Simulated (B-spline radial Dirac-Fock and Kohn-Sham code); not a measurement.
# Form factor and incoherent scattering function of Ac⁷⁰⁺

System: actinium as Ac⁷⁰⁺ in the configuration [Ar] 3d1.

Calculated with a radial finite-basis atomic code, using configuration-average Dirac-Fock orbitals. f₀ is the Fourier transform of the spherical electron density, S the Waller-Hartree incoherent function, and s = sin θ/λ. The electron scattering factor follows from the Mott-Bethe formula f_e = 0.023934 Å⁻¹·(Z − f₀)/s².

```
s (Å⁻¹)      f₀       S  f_e (Å)
      0  19.000   0.000        –
   0.09  18.985   0.016  206.881
   0.11  18.978   0.024  138.505
   0.13  18.969   0.033   99.179
   0.15  18.959   0.044   74.505
   0.19  18.934   0.071   46.453
   0.22  18.911   0.095   34.659
   0.27  18.866   0.143   23.026
   0.33  18.801   0.213   15.428
    0.4  18.708   0.311   10.515
   0.48  18.582   0.444    7.315
   0.58  18.395   0.641    5.023
    0.7  18.129   0.917    3.462
   0.84  17.765   1.288    2.416
   1.02  17.223   1.830    1.651
   1.23  16.502   2.530    1.147
   1.48  15.552   3.419    0.803
   1.79  14.296   4.546    0.558
   2.17  12.738   5.881    0.388
   2.62  11.013   7.318    0.272
   3.16   9.265   8.796    0.191
   3.82   7.684  10.256    0.133
   4.61   6.464  11.598    0.093
```

f₀ starts at the number of electrons, 19, and has fallen to half at s ≈ 3.09 Å⁻¹. The sum of ⟨r²⟩ over the electrons is 0.2503 bohr². For an ion f_e diverges as s goes to zero, because of the net charge.
